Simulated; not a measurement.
Results of a calculation; reference values are marked as such.
Th34+, 56 electrons, occupied as [Kr] 4d10 4f9.5 5f0.5 (fractional occupations, a model configuration).

Level of theory: Dirac Kohn-Sham, PBE, spin-unpolarised, spherical densities, finite nucleus; open shells are shared between the two j in proportion to 2j + 1; Fermi nuclear charge, rms radius 5.7848 fm (a radial shooting solver on a logarithmic mesh with Libxc functionals).

Energy parts (hartree):
part                       energy
total                 -25918.4845
kinetic                31440.8869
electron-nucleus      -64148.8556
Hartree                 7202.5521
exchange-correlation    -413.0679

Orbitals (lengths in bohr, moments of r in powers of bohr; r(max) is where P^2 peaks; r(90%) holds 90 % of the orbital's charge):
[
 {"orbital": "1s1/2", "occ.": "2", "eigenvalue (hartree)": "-4073.298", "r(max)": "0.008453", "r(90%)": "0.0261", "<r^2>": "0.0002787"},
 {"orbital": "2s1/2", "occ.": "2", "eigenvalue (hartree)": "-789.2738", "r(max)": "0.05020", "r(90%)": "0.0923", "<r^2>": "0.004118"},
 {"orbital": "2p1/2", "occ.": "2", "eigenvalue (hartree)": "-762.8455", "r(max)": "0.03601", "r(90%)": "0.0801", "<r^2>": "0.002847"},
 {"orbital": "2p3/2", "occ.": "4", "eigenvalue (hartree)": "-636.6035", "r(max)": "0.04468", "r(90%)": "0.0933", "<r^2>": "0.004014"},
 {"orbital": "3s1/2", "occ.": "2", "eigenvalue (hartree)": "-228.9379", "r(max)": "0.1414", "r(90%)": "0.224", "<r^2>": "0.02650"},
 {"orbital": "3p1/2", "occ.": "2", "eigenvalue (hartree)": "-216.8228", "r(max)": "0.1310", "r(90%)": "0.216", "<r^2>": "0.02383"},
 {"orbital": "3p3/2", "occ.": "4", "eigenvalue (hartree)": "-187.7438", "r(max)": "0.1482", "r(90%)": "0.240", "<r^2>": "0.02989"},
 {"orbital": "3d3/2", "occ.": "4", "eigenvalue (hartree)": "-168.2281", "r(max)": "0.1141", "r(90%)": "0.215", "<r^2>": "0.02247"},
 {"orbital": "3d5/2", "occ.": "6", "eigenvalue (hartree)": "-162.2457", "r(max)": "0.1187", "r(90%)": "0.222", "<r^2>": "0.02408"},
 {"orbital": "4s1/2", "occ.": "2", "eigenvalue (hartree)": "-86.38286", "r(max)": "0.3116", "r(90%)": "0.462", "<r^2>": "0.1183"},
 {"orbital": "4p1/2", "occ.": "2", "eigenvalue (hartree)": "-80.91691", "r(max)": "0.3071", "r(90%)": "0.464", "<r^2>": "0.1173"},
 {"orbital": "4p3/2", "occ.": "4", "eigenvalue (hartree)": "-72.88683", "r(max)": "0.3387", "r(90%)": "0.507", "<r^2>": "0.1412"},
 {"orbital": "4d3/2", "occ.": "4", "eigenvalue (hartree)": "-64.09644", "r(max)": "0.3249", "r(90%)": "0.509", "<r^2>": "0.1374"},
 {"orbital": "4d5/2", "occ.": "6", "eigenvalue (hartree)": "-62.54477", "r(max)": "0.3338", "r(90%)": "0.521", "<r^2>": "0.1445"},
 {"orbital": "4f5/2", "occ.": "4.07143", "eigenvalue (hartree)": "-51.23150", "r(max)": "0.2793", "r(90%)": "0.507", "<r^2>": "0.1281"},
 {"orbital": "4f7/2", "occ.": "5.42857", "eigenvalue (hartree)": "-50.80143", "r(max)": "0.2830", "r(90%)": "0.512", "<r^2>": "0.1310"},
 {"orbital": "5s1/2", "occ.": "0", "eigenvalue (hartree)": "-43.63022", "r(max)": "0.6040", "r(90%)": "0.841", "<r^2>": "0.4076"},
 {"orbital": "5p1/2", "occ.": "0", "eigenvalue (hartree)": "-41.21327", "r(max)": "0.6123", "r(90%)": "0.859", "<r^2>": "0.4218"},
 {"orbital": "5p3/2", "occ.": "0", "eigenvalue (hartree)": "-38.43035", "r(max)": "0.6615", "r(90%)": "0.919", "<r^2>": "0.4849"},
 {"orbital": "5f5/2", "occ.": "0.214286", "eigenvalue (hartree)": "-29.37116", "r(max)": "0.7051", "r(90%)": "1.02", "<r^2>": "0.5692"},
 {"orbital": "5f7/2", "occ.": "0.285714", "eigenvalue (hartree)": "-29.21933", "r(max)": "0.7104", "r(90%)": "1.02", "<r^2>": "0.5765"}
]

The highest occupied level is 5f7/2 at -795.10 eV. The configuration is held as typed, so some empty levels lie below it. The electron density at the nucleus is 5.206e+06 e/bohr^3.

The run behind this needed 0.16 s on one thread (processor not recorded).
